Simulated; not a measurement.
**CH6O3Sn (SMILES C[Sn](O)(O)O): the energy to break a bond**

CH6O3Sn: 11 atoms, total charge 0, spin state singlet. As SMILES, `C[Sn](O)(O)O`. The shape was relaxed beforehand at B3LYP/def2-SVP. This is one conformer, not always the lowest.

```xyz
11

C    -1.6565    0.8323    0.1633
Sn    0.2492   -0.1251   -0.0245
O     0.6405   -1.3508    1.4993
O     1.7555    1.1802   -0.0940
O     0.3883   -1.2285   -1.6799
H    -1.4993    1.8672    0.4964
H    -2.1551    0.8199   -0.8154
H    -2.2557    0.2825    0.9018
H     1.5114   -1.1556    1.8755
H     2.3251    0.9993   -0.8561
H     0.6966   -2.1215   -1.4665
```

Wanted: the dissociation energy of the O3–Sn2 bond into doublet OH and doublet CH5O2Sn (shapes relaxed at B3LYP/def2-SVP, no zero-point term). 1 Eh = 2625.50 kJ/mol = 27.2114 eV. Totals in Eh; open shells run unrestricted unless said.

```
                            level  program      CH6O3Sn  doublet OH  doublet CH5O2Sn
  SVWN5/def2-SVP (core potential)  unnamed  -479.183353  -75.097437      -403.911958
PBE0-D4/def2-SVP (core potential)  unnamed  -481.238287  -75.587730      -405.506676
wB97M-V/def2-SVP (core potential)  unnamed  -481.368419  -75.638758      -405.578247
```

**Question.** Work out the dissociation energy at each level.

**Answer.** 
1. SVWN5/def2-SVP (core potential): (-75.097437) + (-403.911958) − (-479.183353) = 0.173958 Eh = 456.7 kJ/mol = 4.73 eV.
2. PBE0-D4/def2-SVP (core potential): (-75.587730) + (-405.506676) − (-481.238287) = 0.143881 Eh = 377.8 kJ/mol = 3.92 eV.
3. wB97M-V/def2-SVP (core potential): (-75.638758) + (-405.578247) − (-481.368419) = 0.151414 Eh = 397.5 kJ/mol = 4.12 eV.

The levels span 378 to 457 kJ/mol; no measured value is set beside them. A bond enthalpy at 298 K also holds the loss of zero-point energy and thermal terms.

Cost: 9 timed runs behind this (inputs of 2 to 11 atoms) took 0.22 to 27 s of wall time each (median 2.1 s), on one thread of AMD EPYC 7R43 (Zen 3). Launch command of the longest: `dft run molecule.yaml --threads 1 --pin off --max-ram 3480MiB --events-out events.jsonl --progress --plain --runs-dir runs`. The hosts were shared, and the program was a development build.
